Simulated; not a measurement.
Reactions of `CC([SiH3])Cl`.

Calculated with an electronic-structure code (gas phase, PBE0-D4/def2-TZVP geometries, no zero-point term in ΔE). CCSD(T)/CBS is the MP2 limit (def2-TZVPP, def2-QZVPP) plus CCSD(T) − MP2 in def2-TZVPP, frozen cores. This one scheme is used for every species, atoms too. For atomizations the MP2-based limit and the directly extrapolated one differ by several kJ/mol either way, and by 10 to 25 for some Ge, Se and Sn compounds, so smaller differences from it don't rank the levels. DFT in def2-TZVPP. Open shells (•) are unrestricted, without spin–orbit coupling. Spin–orbit coupling would lower the free atoms: a little for C, Cl, Si. Elements past krypton have def2 core potentials. For Ge, I outer-core shells are correlated without core-valence functions, so the limit isn't a true one: a few kJ/mol of doubt a bond, and 10 to 20 or more in all where bonds break to atoms. Scalar relativity is left out up to krypton. Each species was taken in one conformer, which may not be the lowest.

```tsv
reaction	PBE-D4 (kJ/mol)	B2PLYP (kJ/mol)
`CC([SiH3])Cl` → 2 C• + Cl• + 7 H• + Si•	3792	3714
`CC([SiH3])Cl` + H–F → `CC(F)[SiH3]` + HCl	28	26
`CC([SiH3])Cl` + HI → `CC(Cl)I` + SiH₄	35	36
`CC([SiH3])Cl` + `[NH2][Ge][OH]` → `[NH2][Ge][O][SiH3]` + `CCCl`	-105	-125
`CC([SiH3])Cl` + `OBF` → `CC(Cl)OBF` + SiH₄	56	54
`CC([SiH3])Cl` + HI → `CC([SiH3])I` + HCl	-21	-21
`CC([SiH3])Cl` → `C[SiH2]CCl`	-40	-41
`CC([SiH3])Cl` → `CCCl` + `[SiH2]`	226	215
`CC([SiH3])Cl` + HCl → `[SiH3]C(Cl)Cl` + CH₄	23	27
`CC([SiH3])Cl` + `C[SiH2]O` → `C[SiH2]O[SiH3]` + `CCCl`	-105	-125
```

(1) Give the CCSD(T)/CBS values in the same order. (Best estimate.)

Largest T1 diagnostic: 0.014, for `[SiH2]`.

Answers

(1) Computed: 3765, 38, 34, -119, 59, -29, -39, 223, 31, -119 kJ/mol.

Wall times of runs on species here (2 to 12 atoms): PBE-D4/def2-TZVPP single point (19 runs), 0.2 to 6 s each on 2 to 4 threads; CCSD(T)/def2-QZVPP single point (9 runs), 0.75 to 80 s each on 2 threads, plus one NVIDIA H100 GPU for 2 of the runs; PBE0-D4/def2-TZVP relaxation (19 runs), 0.65 to 49 s each on 2 to 4 threads; PBE0-D4/def2-TZVP vibrational analysis (18 runs), 0.9 s to 6.1 min each on 2 to 4 threads. They ran on various Arm Neoverse and Intel Xeon processors (where recorded). Some hosts and some GPUs were shared, and the program was a development build.
